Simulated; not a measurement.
Consider the ligand exchange at the Al–N bond: `[CH3][AlH][NH][SiH2]C` + `[SiH3][TeH]` → `[CH3][AlH][Te][SiH3]` + `C[SiH2]N`.

Gas-phase electronic energies from the program, PBE0-D4/def2-TZVP geometries. CBS: MP2 limit from def2 TZ/QZ plus the TZ coupled-cluster correction, frozen cores. Functionals use def2-TZVPP. B3LYP here is the variant with VWN-RPA as its local correlation; programs differ in this. Elements past krypton have def2 core potentials. For Te outer-core shells are correlated without core-valence functions, which leaves a few kJ/mol of doubt a bond. Each species was taken in one conformer, which may not be the lowest.

`[CH3][AlH][NH][SiH2]C`:

Cartesian coordinates in Å:
```
C 2.213 0.450 2.319
Al 1.204 0.895 0.712
N 0.272 -0.375 -0.128
Si -0.675 -0.270 -1.570
C -2.486 -0.632 -1.284
H 2.088 -0.591 2.629
H 3.284 0.623 2.166
H 1.916 1.086 3.158
H 1.151 2.352 0.091
H 0.309 -1.301 0.280
H -0.509 1.115 -2.087
H -0.175 -1.222 -2.607
H -2.626 -1.643 -0.890
H -2.918 0.073 -0.570
H -3.046 -0.559 -2.220
```

`[SiH3][TeH]`:

```xyz
6

Si    0.580    0.293    0.001
Te   -1.900    0.130    0.213
H     1.034   -0.081   -1.361
H     0.892    1.719    0.263
H     1.265   -0.565    0.999
H    -1.870   -1.496   -0.115
```

`[CH3][AlH][Te][SiH3]`:

```xyz
11

C    -1.324   -0.954   -0.678
Al   -0.125    0.159   -1.735
Te    1.755    1.507   -0.705
Si    1.240    0.745    1.613
H    -2.351   -0.583   -0.769
H    -1.324   -1.977   -1.068
H    -1.076   -0.997    0.384
H    -0.252    0.292   -3.309
H     1.358   -0.731    1.733
H     2.228    1.389    2.514
H    -0.130    1.149    2.020
```

`C[SiH2]N`:

Cartesian coordinates in Å:
```
C 0.108 0.929 1.040
Si -0.449 0.064 -0.523
N 0.352 -1.409 -0.908
H -0.462 1.851 1.192
H 1.167 1.193 0.989
H -0.040 0.294 1.917
H -0.236 0.986 -1.672
H -1.898 -0.253 -0.393
H 1.296 -1.405 -1.257
H 0.161 -2.250 -0.387
```

Question: Is it downhill or uphill in electronic energy at CCSD(T)/CBS, and by how much? (An estimate is asked.)

Answer: The calculation gave: Downhill: ΔE = -23.7 kJ/mol.

Question: What do these levels give: PBE-D4, PBE0-D4, B3LYP-D4, ωB97M-V, PBE, B3LYP, HF/def2-TZVPP, SCS-MP2/def2-TZVPP, CCSD/def2-TZVPP, CCSD(T)/def2-TZVPP, SCS-MP2/def2-QZVPP, CCSD/CBS(def2)? (Best estimate.)

Answer: Computed: PBE-D4 -27.0, PBE0-D4 -29.7, B3LYP-D4 -17.2, ωB97M-V -18.8, PBE -25.0, B3LYP -13.9, HF/def2-TZVPP -18.4, SCS-MP2/def2-TZVPP -19.6, CCSD/def2-TZVPP -16.6, CCSD(T)/def2-TZVPP -18.0, SCS-MP2/def2-QZVPP -22.2, CCSD/CBS(def2) -22.3 kJ/mol.

Largest T1 diagnostic among the species: 0.011.

The D4 term adds −3.3 kJ/mol with B3LYP and −1.9 kJ/mol with PBE0; it sums over pairs of atoms, weighted by their polarisabilities, and B3LYP, whose exchange is more repulsive, gets the larger term.

Wall-clock times of runs on species here (6 to 15 atoms): PBE-D4/def2-TZVPP single point (4 runs), 1.8 to 3.3 s each; B3LYP-D4/def2-TZVPP single point (4 runs), 2.8 to 8 s each; B97M-V/def2-TZVPP single point (3 runs), 5.5 to 10 s each; PBE0-D4/def2-TZVP relaxation (4 runs), 12 to 31 s each; MP2/def2-QZVPP single point (4 runs), 9 to 40 s each; CCSD(T)/def2-TZVPP single point (4 runs), 27 s to 4.3 min each. They ran on 2 to 4 threads of Arm Neoverse V1 or Intel Xeon 6975P-C (where recorded). Some hosts were shared, and the program was a development build.
